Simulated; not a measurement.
Consider the redistribution: `[Cl][SnH2][SeH]` + `CCB(S)Cl` → `[SH][SnH2][SeH]` + `CCB(Cl)Cl`.

Gas-phase electronic energies from the program, PBE0-D4/def2-TZVP geometries. CCSD(T)/CBS adds triple-zeta CCSD(T) − MP2 to the extrapolated MP2 energy (def2 sets, frozen cores). This one scheme is used for every species. Functionals use def2-TZVPP. HSE06 is defined as in plane-wave codes. def2 core potentials past Kr. For Se, Sn outer-core shells are correlated without core-valence functions, which leaves a few kJ/mol of doubt a bond. Scalar relativity is left out up to krypton. One conformer a species, not always the lowest.

```tsv
species	HSE06-D4 energy (Eh)
`[Cl][SnH2][SeH]`	-3077.50161
`CCB(S)Cl`	-962.77401
`[SH][SnH2][SeH]`	-3016.08798
`CCB(Cl)Cl`	-1024.18039
```

Work out ΔE.

ΔE = (-3016.08798) + (-1024.18039) − (-3077.50161) − (-962.77401) = 0.00725 Eh = +4.5 kcal/mol. CCSD(T)/CBS gives +4.7 kcal/mol.

Largest T1 diagnostic among the species: 0.012.

In def2-TZVPP, CCSD(T) changes the Hartree–Fock value by −1.3 kcal/mol (the triples alone add −0.1 kcal/mol) and MP2 changes it by −1.5 kcal/mol. Leaving LDA and LC-ωPBE aside and taking each functional with its dispersion term where it has one, the values, not all of them listed here, spread over 1.0 kcal/mol, from ωB97M-V to B97M-V.

Wall times of runs on species here (6 to 11 atoms): LC-wPBE/def2-TZVPP single point (3 runs), 2.5 to 3.4 s each on 4 threads; PBE0-D4/def2-TZVP vibrational analysis (4 runs), 1.7 to 2.8 min each on 2 to 4 threads. The processor was Arm Neoverse V1 (where recorded). Some hosts were shared, so the times are rough. The program was a development build.
